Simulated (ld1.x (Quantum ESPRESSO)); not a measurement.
# dysprosium PAW: all-electron and pseudo phase curves

ld1.x (Quantum ESPRESSO) 7.5 input, shortened:

```
&input
   title='Dy', zed=66., rel=1, dft='REVPBE', iswitch=3,
   config='[Xe] 4f10 5d0 6s2 6p0'
 /
 &inputp
   pseudotype=3, lpaw=.true., tm=.true., lloc=-1, rcloc=3.05,
   nlcc=.true., new_core_ps=.true.,
   which_augfun='PSQ', rmatch_augfun_nc=.true.
 /
8
5S  1  0   2.00   0.00  1.85  2.40  0.0
6S  2  0   2.00   0.00  1.85  2.40  0.0
5P  2  1   6.00   0.00  2.75  2.95  0.0
6P  3  1   0.00   0.00  2.75  2.95  0.0
5D  3  2   0.00   0.00  3.05  3.40  0.0
5D  3  2   0.00   2.80  3.05  3.40  0.0
4F  4  3  10.00   0.00  0.85  1.10  0.0
4F  4  3   0.00   0.70  0.85  1.10  0.0
 &test
   configts(1)='4f10 5s2 5p6 5d0 6s2 6p0'
 /
```

The phase is arctan(r·u′/u) with u = r·R(r), unwrapped; energies in Ry, scanned from -6 to 5 Ry. A pole is an energy at which the radial function vanishes at the test radius. The pseudo phase is shifted by a multiple of π to meet the all-electron one at the reference energy, and phase errors are pseudo minus all-electron; the curves can meet again beyond the range given. Levels narrower than the energy grid can be missing from the lists of poles.

**Question.** For each channel, where are the poles, and over which energies does the pseudopotential scatter like the atom?

**Answer.**

```json
{"channel": "s", "radius (bohr)": "3.68", "reference energy (Ry)": "-0.27", "poles, all-electron": "-3.59, 0.81", "poles, pseudo": "-3.59, 0.80, 4.08", "unbroken range about the reference energy with phases within 0.05 rad": "below 1.9", "phase error 1 Ry above the reference energy (rad)": "-0.003"}
{"channel": "p", "radius (bohr)": "3.68", "reference energy (Ry)": "-0.08", "poles, all-electron": "-1.84, 1.69", "poles, pseudo": "-1.84, 1.43, 4.66", "unbroken range about the reference energy with phases within 0.05 rad": "below 1.5", "phase error 1 Ry above the reference energy (rad)": "-0.027"}
{"channel": "d", "radius (bohr)": "3.68", "reference energy (Ry)": "-0.08", "poles, all-electron": "0.27, 3.35", "poles, pseudo": "0.27, 3.35", "unbroken range about the reference energy with phases within 0.05 rad": "the whole range", "phase error 1 Ry above the reference energy (rad)": "-0.000"}
{"channel": "f", "radius (bohr)": "3.68", "reference energy (Ry)": "-0.23", "poles, all-electron": "-0.22, 2.27", "poles, pseudo": "-0.22, 2.28", "unbroken range about the reference energy with phases within 0.05 rad": "below 3.4", "phase error 1 Ry above the reference energy (rad)": "-0.000"}
```

Phases in the f channel:

| E (Ry) | all-electron | pseudo |
| --- | --- | --- |
| -6.00 | 1.464 | 1.464 |
| -5.48 | 1.459 | 1.459 |
| -4.96 | 1.454 | 1.454 |
| -4.44 | 1.448 | 1.448 |
| -3.92 | 1.441 | 1.441 |
| -3.40 | 1.433 | 1.433 |
| -2.88 | 1.423 | 1.423 |
| -2.36 | 1.410 | 1.410 |
| -1.84 | 1.393 | 1.393 |
| -1.32 | 1.370 | 1.370 |
| -0.80 | 1.334 | 1.334 |
| -0.28 | 1.206 | 1.205 |
| 0.24 | -1.962 | -1.962 |
| 0.76 | -2.380 | -2.380 |
| 1.28 | -4.072 | -4.071 |
| 1.80 | -4.574 | -4.573 |
| 2.32 | -4.724 | -4.721 |
| 2.84 | -4.836 | -4.830 |
| 3.36 | -5.041 | -5.008 |
| 3.88 | -6.556 | -6.094 |
| 4.40 | -7.597 | -7.527 |
| 4.92 | -7.750 | -7.719 |

Timing: the calculation behind this took 3.1 s of wall time on one thread (processor not recorded).
